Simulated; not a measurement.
The rhenium ion Re3+, configuration [Xe] 4f14 5d4. Calculated with a radial shooting solver on a logarithmic mesh with Libxc functionals: scalar-relativistic Kohn-Sham, BLYP, spin-unpolarised, spherical densities, point nucleus.

X-ray form factor f0, the Fourier transform of the density (f0(0) = 72):

| sin(theta)/lambda (1/angstrom) | f0 (electrons) |
|---|---|
| 0.05 | 71.334 |
| 0.1 | 69.457 |
| 0.15 | 66.680 |
| 0.2 | 63.372 |
| 0.25 | 59.856 |
| 0.3 | 56.359 |
| 0.4 | 49.883 |
| 0.5 | 44.317 |
| 0.6 | 39.584 |
| 0.8 | 31.956 |
| 1 | 26.140 |
| 1.25 | 20.991 |
| 1.5 | 17.712 |
| 2 | 13.993 |

Timing: the calculation behind this took 0.22 s of wall time on one thread (processor not recorded).
